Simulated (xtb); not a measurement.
ClHg, sextet, at a GFN2-xTB geometry of the parent state (such geometries of metal compounds can be far from the true shape) (a higher spin typed on purpose: HgCl is a radical with a doublet ground state, so this sextet is a highly excited state).

The xtb input:
```
$ xtb mol.xyz --gfn 2 --chrg 0 --uhf 5 --json

# file mol.xyz
2

Hg    -0.00000000    -0.00000000    -0.46000934
Cl     0.00000000     0.00000000     2.16474986
```

Task: What does this run give for the partial charges in atom order, dipole moment, total energy?

Result: 
The partial charges in atom order is Hg1 -0.60, Cl2 0.60, the dipole moment is 7.34 D and the total energy is -4.5783 Eh.
